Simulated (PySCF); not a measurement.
All values below come from PySCF with TPSSh-D3(BJ)/def2-TZVP // PBE-D3(BJ)/def2-SVP. All species are isolated molecules in the gas phase. One relaxed conformer stands for a flexible species; it need not be the lowest. 

Reference species: [Zr(NH2)(OCH3)3] (neutral, multiplicity 1).

```yaml
HOMO: -6.01 eV
HOMO–LUMO gap: 5.83 eV
LUMO: -0.18 eV
coordination_number: 4
```

Changed species: [Zr(OCH3)4] (4 of 4 NH2 replaced by OCH3; the reference has 3 of 4 NH2 replaced by OCH3).

Problem. Predict the effect on the HOMO, HOMO–LUMO gap, LUMO and coordination number.

Solution. the HOMO falls by 0.70 eV, to -6.71 eV; the HOMO–LUMO gap increases by 0.80 eV, to 6.63 eV; the LUMO goes up by 0.10 eV, to -0.08 eV; the coordination number is nearly the same.
